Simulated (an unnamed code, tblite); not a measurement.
Series CuX(CO): vertical triplet (eV) at several levels, gas phase, relaxed structures; the unnamed code, xTB through tblite. Core potentials for I in the def2 sets, no spin–orbit coupling. xTB has no spin-polarisation term. Names give formal oxidation states. The structures are stationary points that may keep the symmetry of their start. Remarks come from the PBE and PBE0 runs and from stability tests at other levels; not every state was tested. HOMO above LUMO (over both spins in singlets and doublets, within one spin in higher multiplets; at PBE or PBE0), or a gap under 0.15 eV within one spin, warns that the state may not be the lowest or that an electron is smeared out.

```
                species    state             geometry  GFN1-xTB  GFN2-xTB  r2SCAN-D4/def2-TZVP  PBE0-D4/def2-TZVP                                                 remarks
      Cu(CO)Br (CuCBrO)  singlet     PBE0-D4/def2-SVP      3.34      3.30                 4.05               4.02  gap within one spin near zero at PBE or PBE0 (triplet)
      Cu(CO)Cl (CuCClO)  singlet  r2SCAN-D4/def2-TZVP      3.28      3.43                 4.16               4.01                                                       –
        Cu(CO)F (CuCOF)  singlet   B3LYP-D4/def2-TZVP      2.93      3.38                 4.00               3.76                                                       –
        Cu(CO)I (CuCIO)  singlet     PBE0-D4/def2-SVP      3.42      3.22                 3.80               3.90  gap within one spin near zero at PBE or PBE0 (triplet)
        Cu(CO)H (CHCuO)  singlet    PBE0-D4/def2-TZVP      2.93      2.82                 3.40               3.31                                                       –
    Cu(CO)(SH) (CHCuOS)  singlet   r2SCAN-D4/def2-SVP      3.04      2.92                 3.37               3.42                                                       –
    Cu(CO)(OH) (CHCuO2)  singlet    PBE0-D4/def2-TZVP      2.95      3.30                 3.70               3.55                                                       –
    Cu(CO)(CN) (CuC2NO)  singlet     PBE0-D4/def2-SVP      2.67      2.56                 3.85               3.84                                                       –
  Cu(CO)(NH2) (CH2CuNO)  singlet    B3LYP-D4/def2-SVP      2.65      2.80                 2.91               2.89                                                       –
Cu(CO)(SiH3) (CH3CuOSi)  singlet    B3LYP-D4/def2-SVP      2.35      2.10                 3.07               3.16                                                       –
     Cu(CO)Me (C2H3CuO)  singlet      PBE-D4/def2-SVP      2.55      2.35                 3.21               3.12                                                       –
 Cu(CO)(OMe) (C2H3CuO2)  singlet      PBE-D4/def2-SVP      2.76      2.95                 3.28               3.23                                                       –
 Cu(CO)(SMe) (C2H3CuOS)  singlet   r2SCAN-D4/def2-SVP      2.78      2.66                 2.84               2.91                                                       –
```

(1) Estimate the column for PBE-D4/def2-TZVP.

(1) Cu(CO)Br (CuCBrO) 4.10; Cu(CO)Cl (CuCClO) 4.27; Cu(CO)F (CuCOF) 4.28; Cu(CO)I (CuCIO) 3.82; Cu(CO)H (CHCuO) 3.61; Cu(CO)(SH) (CHCuOS) 3.41; Cu(CO)(OH) (CHCuO2) 3.87; Cu(CO)(CN) (CuC2NO) 3.98; Cu(CO)(NH2) (CH2CuNO) 3.06; Cu(CO)(SiH3) (CH3CuOSi) 3.18; Cu(CO)Me (C2H3CuO) 3.41; Cu(CO)(OMe) (C2H3CuO2) 3.40; Cu(CO)(SMe) (C2H3CuOS) 2.86.

Over the 13 species that have every level, the mean is 2.90 at GFN1-xTB, 2.91 at GFN2-xTB, 3.64 at PBE-D4/def2-TZVP, 3.51 at r2SCAN-D4/def2-TZVP, 3.47 at PBE0-D4/def2-TZVP.

Time and hardware: 230 timed runs behind this (inputs of 4 to 8 atoms), on 1 to 4 threads of various AMD EPYC, Arm Neoverse and Intel Xeon processors. Of these: PBE0-D4/def2-TZVP single point in the unnamed code (39 runs, 4 to 8 atoms), 0.8 to 37 s each on 4 threads; B3LYP-D4/def2-TZVP relaxation in the unnamed code (4 atoms), 6 s on 4 threads; r2SCAN-D4/def2-SVP relaxation in the unnamed code (2 runs, 5 to 8 atoms), 4.3 to 11 s each on 4 threads; PBE-D4/def2-SVP relaxation in the unnamed code (2 runs, 7 to 8 atoms), 4.9 to 16 s each on 4 threads; B3LYP-D4/def2-SVP relaxation in the unnamed code (2 runs, 6 to 7 atoms), 12 to 17 s each on 4 threads. The times give a sense of scale, and aren't a controlled comparison. The hosts were shared with other jobs. The unnamed code was a development build.
